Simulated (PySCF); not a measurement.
The PySCF input:
```python
from pyscf import gto, scf, dft

mol = gto.M(
    atom='''
C    -0.00073149    1.38454572    0.01022132
C     1.19871869    0.69290639    0.00510756
C     1.19945018   -0.69163933   -0.00511376
C     0.00073149   -1.38454572   -0.01022132
C    -1.19871869   -0.69290639   -0.00510756
C    -1.19945018    0.69163933    0.00511376
H    -0.00130232    2.46498215    0.01819757
H     2.13414417    1.23361899    0.00909327
H     2.13544649   -1.23136316   -0.00910430
H     0.00130232   -2.46498215   -0.01819757
H    -2.13414417   -1.23361899   -0.00909327
H    -2.13544649    1.23136316    0.00910430
''',
    basis='def2-svpd',
    verbose=4,
    max_memory=1800,
)

mf = dft.RKS(mol)
mf.xc = 'pbe'
mf = mf.density_fit(auxbasis='def2-universal-jkfit')
mf.kernel()
```

Task: What does this run give for the HOMO energy, dipole moment, Mulliken (on the basis functions themselves) charges in atom order?

Result: 
The HOMO energy is -6.37 eV and the dipole moment is 0.00 D. The Mulliken (on the basis functions themselves) charges in atom order comes out as C1 -0.57, C2 -0.57, C3 -0.57, C4 -0.57, C5 -0.57, C6 -0.57, H7 0.57, H8 0.57, H9 0.57, H10 0.57, H11 0.57, H12 0.57. Mulliken charges are unreliable in a basis with diffuse functions such as def2-SVPD: these large values reflect the basis, not strongly polar C–H bonds.
